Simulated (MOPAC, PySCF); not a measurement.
H6O2Si3, SMILES `O[Si@H]([SiH]=O)[SiH3]` (O–Si–Si–Si torsion 119°, Si–Si–O–H torsion -2°), neutral singlet in the gas phase. 

Z-matrix (Å, degrees):
```
Si
O 1 1.6525
H 2 0.9669 1 114.73
H 1 1.4870 2 111.64 3 114.04
Si 1 2.3466 4 109.69 2 -125.30
H 5 1.4815 1 111.08 4 64.00
H 5 1.4817 6 109.57 1 -121.67
H 5 1.4844 6 109.23 7 -119.34
Si 1 2.3509 4 109.26 2 110.86
O 9 1.5316 1 112.27 4 -118.42
H 9 1.4921 10 122.79 3 180.00
```
Charge 0, spin multiplicity 1.

All levels are single points at this geometry (B3LYP-D3(BJ)/def2-TZVP); Pople sets use spherical d functions. Orbital energies aren't observables, and empty levels follow the basis.

ωB97X-D3(BJ)/def2-TZVP in PySCF gives dipole (D) = 3.46.

### Question
Estimate the dipole (D) from each of these levels: B3LYP/3-21G in PySCF; B3LYP/6-31G* in PySCF; B3LYP/LANL2DZ in PySCF; BP86/6-31G* in PySCF; M06-2X/6-31G* in PySCF; PBE/6-31G* in PySCF; SVWN5/6-31G* in PySCF; HF/3-21G in PySCF; HF/6-31G* in PySCF; AM1 in MOPAC; PM3 in MOPAC; PM6 in MOPAC.

### Answer

| level | dipole (D) |
|---|---|
| B3LYP/3-21G in PySCF | 2.52 |
| B3LYP/6-31G* in PySCF | 3.03 |
| B3LYP/LANL2DZ in PySCF | 4.06 |
| BP86/6-31G* in PySCF | 2.68 |
| M06-2X/6-31G* in PySCF | 3.30 |
| PBE/6-31G* in PySCF | 2.66 |
| SVWN5/6-31G* in PySCF | 2.77 |
| HF/3-21G in PySCF | 3.62 |
| HF/6-31G* in PySCF | 3.97 |
| AM1 in MOPAC | 2.79 |
| PM3 in MOPAC | 2.61 |
| PM6 in MOPAC | 4.09 |
